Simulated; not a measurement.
**Molecular dynamics of BCl2FH3N**

input.yaml

```yaml
crystal:
  periodic: [false, false, false]
  atoms:
    - { symbol: B, position_ang: [-0.039782, 0.345075, -0.124837] }
    - { symbol: F, position_ang: [0.114507, -0.285383, 1.407419] }
    - { symbol: Cl, position_ang: [1.502263, 0.17047, -1.003747] }
    - { symbol: "N", position_ang: [-1.267166, -0.045467, -0.707958] }
    - { symbol: H, position_ang: [-2.165428, 0.138085, -0.261956] }
    - { symbol: H, position_ang: [-1.329971, -0.187939, -1.71483] }
    - { symbol: Cl, position_ang: [-0.095204, 2.199231, 0.916728] }
    - { symbol: H, position_ang: [0.093883, 0.780228, 1.70578] }
basis:
  gaussian: { orbitals: def2-SVP }
hamiltonian:
  xc: revpbe
md:
  timestep: 0.5
  n_steps: 200
  ensemble: nve
  temperature: 300.0
  initial_velocities: maxwell_boltzmann
  seed: 4200
```

Command:

```bash
$ dft run input.yaml --threads 2 --pin off --max-ram 3072MiB --backend cpu --events-out ev --progress --plain --runs-dir out
```

It starts at the highest image of a converged band. Of that band: The profile has 2 maxima (images 6, 9) with wells between them (image 7): this band takes more than one step, which may be the mechanism or a detour left from its start path. A vibrational analysis at the climbing image gives one clearly imaginary mode, 569i cm⁻¹: a first-order saddle point.

Output, in part (one step line in 3, the closing report, with atoms numbered from 0):

```
md step     0: t =     0.00 fs  T =   300.0 K  F+E_penalty+E_count = -29962.37662754 eV  E_kin = 0.232668 eV  conserved = -29962.14395954 eV  (27 SCF iters)
md step     3: t =     1.50 fs  T =   252.7 K  F+E_penalty+E_count = -29962.33914840 eV  E_kin = 0.195964 eV  conserved = -29962.14318420 eV  (30 SCF iters)
md step     6: t =     3.00 fs  T =   213.4 K  F+E_penalty+E_count = -29962.30864151 eV  E_kin = 0.165524 eV  conserved = -29962.14311732 eV  (30 SCF iters)
md step     9: t =     4.50 fs  T =   198.8 K  F+E_penalty+E_count = -29962.29783910 eV  E_kin = 0.154207 eV  conserved = -29962.14363193 eV  (30 SCF iters)
md step    12: t =     6.00 fs  T =   146.6 K  F+E_penalty+E_count = -29962.25663839 eV  E_kin = 0.113711 eV  conserved = -29962.14292709 eV  (30 SCF iters)
md step    15: t =     7.50 fs  T =   147.5 K  F+E_penalty+E_count = -29962.25738057 eV  E_kin = 0.114416 eV  conserved = -29962.14296448 eV  (31 SCF iters)
md step    18: t =     9.00 fs  T =   192.1 K  F+E_penalty+E_count = -29962.29284410 eV  E_kin = 0.148970 eV  conserved = -29962.14387394 eV  (30 SCF iters)
md step    21: t =    10.50 fs  T =   158.9 K  F+E_penalty+E_count = -29962.26664607 eV  E_kin = 0.123256 eV  conserved = -29962.14339020 eV  (29 SCF iters)
md step    24: t =    12.00 fs  T =   115.7 K  F+E_penalty+E_count = -29962.23266720 eV  E_kin = 0.089704 eV  conserved = -29962.14296293 eV  (29 SCF iters)
md step    27: t =    13.50 fs  T =   124.8 K  F+E_penalty+E_count = -29962.24031250 eV  E_kin = 0.096784 eV  conserved = -29962.14352855 eV  (30 SCF iters)
md step    30: t =    15.00 fs  T =   119.2 K  F+E_penalty+E_count = -29962.23561734 eV  E_kin = 0.092460 eV  conserved = -29962.14315758 eV  (29 SCF iters)
md step    33: t =    16.50 fs  T =   138.8 K  F+E_penalty+E_count = -29962.25075817 eV  E_kin = 0.107621 eV  conserved = -29962.14313708 eV  (29 SCF iters)
md step    36: t =    18.00 fs  T =   176.4 K  F+E_penalty+E_count = -29962.28064552 eV  E_kin = 0.136815 eV  conserved = -29962.14383029 eV  (29 SCF iters)
md step    39: t =    19.50 fs  T =   138.3 K  F+E_penalty+E_count = -29962.25054506 eV  E_kin = 0.107227 eV  conserved = -29962.14331825 eV  (30 SCF iters)
md step    42: t =    21.00 fs  T =    98.6 K  F+E_penalty+E_count = -29962.21927469 eV  E_kin = 0.076464 eV  conserved = -29962.14281107 eV  (30 SCF iters)
md step    45: t =    22.50 fs  T =   121.9 K  F+E_penalty+E_count = -29962.23819815 eV  E_kin = 0.094561 eV  conserved = -29962.14363698 eV  (29 SCF iters)
md step    48: t =    24.00 fs  T =   107.1 K  F+E_penalty+E_count = -29962.22629057 eV  E_kin = 0.083090 eV  conserved = -29962.14320063 eV  (31 SCF iters)
md step    51: t =    25.50 fs  T =   102.9 K  F+E_penalty+E_count = -29962.22265108 eV  E_kin = 0.079775 eV  conserved = -29962.14287582 eV  (31 SCF iters)
md step    54: t =    27.00 fs  T =   151.0 K  F+E_penalty+E_count = -29962.26076260 eV  E_kin = 0.117147 eV  conserved = -29962.14361524 eV  (31 SCF iters)
md step    57: t =    28.50 fs  T =   151.2 K  F+E_penalty+E_count = -29962.26075055 eV  E_kin = 0.117226 eV  conserved = -29962.14352420 eV  (30 SCF iters)
md step    60: t =    30.00 fs  T =   121.4 K  F+E_penalty+E_count = -29962.23700277 eV  E_kin = 0.094162 eV  conserved = -29962.14284027 eV  (30 SCF iters)
md step    63: t =    31.50 fs  T =   145.7 K  F+E_penalty+E_count = -29962.25657621 eV  E_kin = 0.112996 eV  conserved = -29962.14357983 eV  (31 SCF iters)
md step    66: t =    33.00 fs  T =   139.1 K  F+E_penalty+E_count = -29962.25118718 eV  E_kin = 0.107908 eV  conserved = -29962.14327896 eV  (30 SCF iters)
md step    69: t =    34.50 fs  T =   136.7 K  F+E_penalty+E_count = -29962.24873786 eV  E_kin = 0.106015 eV  conserved = -29962.14272302 eV  (30 SCF iters)
md step    72: t =    36.00 fs  T =   213.3 K  F+E_penalty+E_count = -29962.30877768 eV  E_kin = 0.165403 eV  conserved = -29962.14337438 eV  (29 SCF iters)
md step    75: t =    37.50 fs  T =   280.4 K  F+E_penalty+E_count = -29962.36101872 eV  E_kin = 0.217497 eV  conserved = -29962.14352197 eV  (28 SCF iters)
md step    78: t =    39.00 fs  T =   324.9 K  F+E_penalty+E_count = -29962.39463257 eV  E_kin = 0.251942 eV  conserved = -29962.14269027 eV  (29 SCF iters)
md step    81: t =    40.50 fs  T =   446.8 K  F+E_penalty+E_count = -29962.48997254 eV  E_kin = 0.346532 eV  conserved = -29962.14344060 eV  (29 SCF iters)
md step    84: t =    42.00 fs  T =   554.3 K  F+E_penalty+E_count = -29962.57360689 eV  E_kin = 0.429867 eV  conserved = -29962.14373977 eV  (29 SCF iters)
md step    87: t =    43.50 fs  T =   599.5 K  F+E_penalty+E_count = -29962.60837210 eV  E_kin = 0.464970 eV  conserved = -29962.14340179 eV  (29 SCF iters)
md step    90: t =    45.00 fs  T =   649.5 K  F+E_penalty+E_count = -29962.64695503 eV  E_kin = 0.503748 eV  conserved = -29962.14320661 eV  (27 SCF iters)
md step    93: t =    46.50 fs  T =   753.9 K  F+E_penalty+E_count = -29962.72791610 eV  E_kin = 0.584678 eV  conserved = -29962.14323846 eV  (28 SCF iters)
md step    96: t =    48.00 fs  T =   904.1 K  F+E_penalty+E_count = -29962.84496197 eV  E_kin = 0.701214 eV  conserved = -29962.14374774 eV  (28 SCF iters)
md step    99: t =    49.50 fs  T =  1019.1 K  F+E_penalty+E_count = -29962.93459163 eV  E_kin = 0.790354 eV  conserved = -29962.14423741 eV  (29 SCF iters)
md step   102: t =    51.00 fs  T =  1028.9 K  F+E_penalty+E_count = -29962.94163299 eV  E_kin = 0.797972 eV  conserved = -29962.14366125 eV  (28 SCF iters)
md step   105: t =    52.50 fs  T =  1027.3 K  F+E_penalty+E_count = -29962.93957601 eV  E_kin = 0.796744 eV  conserved = -29962.14283154 eV  (29 SCF iters)
md step   108: t =    54.00 fs  T =  1129.3 K  F+E_penalty+E_count = -29963.01976119 eV  E_kin = 0.875816 eV  conserved = -29962.14394548 eV  (29 SCF iters)
md step   111: t =    55.50 fs  T =  1173.3 K  F+E_penalty+E_count = -29963.05459801 eV  E_kin = 0.909945 eV  conserved = -29962.14465262 eV  (29 SCF iters)
md step   114: t =    57.00 fs  T =  1083.2 K  F+E_penalty+E_count = -29962.98259808 eV  E_kin = 0.840097 eV  conserved = -29962.14250089 eV  (28 SCF iters)
md step   117: t =    58.50 fs  T =  1139.6 K  F+E_penalty+E_count = -29963.02702967 eV  E_kin = 0.883858 eV  conserved = -29962.14317129 eV  (28 SCF iters)
md step   120: t =    60.00 fs  T =  1258.4 K  F+E_penalty+E_count = -29963.12077051 eV  E_kin = 0.975993 eV  conserved = -29962.14477794 eV  (28 SCF iters)
md step   123: t =    61.50 fs  T =  1215.2 K  F+E_penalty+E_count = -29963.08599162 eV  E_kin = 0.942472 eV  conserved = -29962.14351973 eV  (28 SCF iters)
md step   126: t =    63.00 fs  T =  1165.0 K  F+E_penalty+E_count = -29963.04675826 eV  E_kin = 0.903565 eV  conserved = -29962.14319293 eV  (29 SCF iters)
md step   129: t =    64.50 fs  T =  1176.6 K  F+E_penalty+E_count = -29963.05614084 eV  E_kin = 0.912498 eV  conserved = -29962.14364244 eV  (29 SCF iters)
md step   132: t =    66.00 fs  T =  1190.5 K  F+E_penalty+E_count = -29963.06686997 eV  E_kin = 0.923289 eV  conserved = -29962.14358124 eV  (29 SCF iters)
md step   135: t =    67.50 fs  T =  1193.2 K  F+E_penalty+E_count = -29963.06935338 eV  E_kin = 0.925376 eV  conserved = -29962.14397725 eV  (29 SCF iters)
md step   138: t =    69.00 fs  T =  1152.4 K  F+E_penalty+E_count = -29963.03676507 eV  E_kin = 0.893749 eV  conserved = -29962.14301573 eV  (27 SCF iters)
md step   141: t =    70.50 fs  T =  1192.6 K  F+E_penalty+E_count = -29963.06788032 eV  E_kin = 0.924926 eV  conserved = -29962.14295459 eV  (28 SCF iters)
md step   144: t =    72.00 fs  T =  1322.0 K  F+E_penalty+E_count = -29963.16941982 eV  E_kin = 1.025266 eV  conserved = -29962.14415396 eV  (28 SCF iters)
md step   147: t =    73.50 fs  T =  1368.4 K  F+E_penalty+E_count = -29963.20517451 eV  E_kin = 1.061244 eV  conserved = -29962.14393022 eV  (30 SCF iters)
md step   150: t =    75.00 fs  T =  1363.2 K  F+E_penalty+E_count = -29963.20000918 eV  E_kin = 1.057237 eV  conserved = -29962.14277174 eV  (29 SCF iters)
md step   153: t =    76.50 fs  T =  1477.1 K  F+E_penalty+E_count = -29963.28879305 eV  E_kin = 1.145550 eV  conserved = -29962.14324279 eV  (30 SCF iters)
md step   156: t =    78.00 fs  T =  1633.0 K  F+E_penalty+E_count = -29963.41112217 eV  E_kin = 1.266466 eV  conserved = -29962.14465595 eV  (29 SCF iters)
md step   159: t =    79.50 fs  T =  1631.4 K  F+E_penalty+E_count = -29963.40891366 eV  E_kin = 1.265231 eV  conserved = -29962.14368247 eV  (28 SCF iters)
md step   162: t =    81.00 fs  T =  1613.6 K  F+E_penalty+E_count = -29963.39396100 eV  E_kin = 1.251454 eV  conserved = -29962.14250653 eV  (28 SCF iters)
md step   165: t =    82.50 fs  T =  1730.8 K  F+E_penalty+E_count = -29963.48645729 eV  E_kin = 1.342340 eV  conserved = -29962.14411701 eV  (28 SCF iters)
md step   168: t =    84.00 fs  T =  1779.4 K  F+E_penalty+E_count = -29963.52408001 eV  E_kin = 1.380005 eV  conserved = -29962.14407489 eV  (29 SCF iters)
md step   171: t =    85.50 fs  T =  1745.5 K  F+E_penalty+E_count = -29963.49703825 eV  E_kin = 1.353737 eV  conserved = -29962.14330116 eV  (30 SCF iters)
md step   174: t =    87.00 fs  T =  1736.6 K  F+E_penalty+E_count = -29963.49046599 eV  E_kin = 1.346806 eV  conserved = -29962.14366032 eV  (29 SCF iters)
md step   177: t =    88.50 fs  T =  1728.3 K  F+E_penalty+E_count = -29963.48371252 eV  E_kin = 1.340389 eV  conserved = -29962.14332334 eV  (30 SCF iters)
md step   180: t =    90.00 fs  T =  1742.7 K  F+E_penalty+E_count = -29963.49563195 eV  E_kin = 1.351569 eV  conserved = -29962.14406278 eV  (29 SCF iters)
md step   183: t =    91.50 fs  T =  1678.4 K  F+E_penalty+E_count = -29963.44576895 eV  E_kin = 1.301677 eV  conserved = -29962.14409179 eV  (29 SCF iters)
md step   186: t =    93.00 fs  T =  1554.4 K  F+E_penalty+E_count = -29963.34798618 eV  E_kin = 1.205517 eV  conserved = -29962.14246913 eV  (29 SCF iters)
md step   189: t =    94.50 fs  T =  1578.1 K  F+E_penalty+E_count = -29963.36749250 eV  E_kin = 1.223900 eV  conserved = -29962.14359222 eV  (28 SCF iters)
md step   192: t =    96.00 fs  T =  1606.0 K  F+E_penalty+E_count = -29963.39002519 eV  E_kin = 1.245560 eV  conserved = -29962.14446546 eV  (28 SCF iters)
md step   195: t =    97.50 fs  T =  1511.3 K  F+E_penalty+E_count = -29963.31507171 eV  E_kin = 1.172078 eV  conserved = -29962.14299327 eV  (28 SCF iters)
md step   198: t =    99.00 fs  T =  1497.2 K  F+E_penalty+E_count = -29963.30385423 eV  E_kin = 1.161163 eV  conserved = -29962.14269134 eV  (29 SCF iters)
md step   200: t =   100.00 fs  T =  1572.4 K  F+E_penalty+E_count = -29963.36305243 eV  E_kin = 1.219507 eV  conserved = -29962.14354494 eV  (28 SCF iters)
Total energy: -29963.36309496 eV, -1101.1332838427 hartree
Atom 0 at    -0.022132    -0.248316    -0.088478 Å, force    -0.750768    -2.300562    -0.432912 eV/Å
Atom 1 at     0.095218    -0.947164     1.085866 Å, force    -0.146486     1.070238    -0.339279 eV/Å
Atom 2 at     1.475918     0.074798    -1.002914 Å, force     0.144468     0.416469     0.127532 eV/Å
Atom 3 at    -1.257926    -0.305720    -0.823314 Å, force     1.192970     1.082089    -0.302834 eV/Å
Atom 4 at    -2.184705    -0.470954    -0.442293 Å, force    -0.103064    -0.060770     0.167366 eV/Å
Atom 5 at    -1.236941     0.121937    -1.770277 Å, force    -0.290161    -0.295118     0.710539 eV/Å
Atom 6 at    -0.078331     2.846635     1.145707 Å, force     0.541491     1.765281     0.076323 eV/Å
Atom 7 at     0.399131     4.128821     1.132950 Å, force    -0.588450    -1.677627    -0.006735 eV/Å
Dipole moment:    -0.426478     0.490073    -0.200448 e Å
```

The run went to its last step. The conserved energy stayed within 0.23 meV per atom of its start (net change 0.052 meV per atom), so the integration is sound. The kinetic energy rose, since the run started high on the potential surface and went downhill. It ends in pieces (BClFH2N + ClH), so much of that is their flight and rotation, not heat. A run of 0.1 ps of so small a system gives no equilibrium averages. The orbitals stay closed-shell, which can raise the energy where a bond breaks towards radicals; this wasn't checked here.

Between its relaxed ends the band would form B1–Cl7, F2–H8 and break B1–F2, Cl7–H8. These pairs go: B1–Cl7 2.13 → 3.33 Å, F2–H8 1.11 → 5.09 Å, B1–F2 1.66 → 1.37 Å, Cl7–H8 1.63 → 1.37 Å. In the last frame they stand as before the step (other bonds may differ from the relaxed reactants and products). It ends as BClFH2N + ClH. Pairs count as bonded within 1.25 times the sum of covalent radii (0.12 Å more for H–H).

Last frame:

```xyz
8
Properties=species:S:1:pos:R:3
B -0.022 -0.248 -0.088
F 0.095 -0.947 1.086
Cl 1.476 0.075 -1.003
N -1.258 -0.306 -0.823
H -2.185 -0.471 -0.442
H -1.237 0.122 -1.770
Cl -0.078 2.847 1.146
H 0.399 4.129 1.133
```

Run time: 120 s on 2 threads of AMD EPYC 9R45 96-Core Processor (Zen 5) (shared host), peak memory 0.14 GiB.
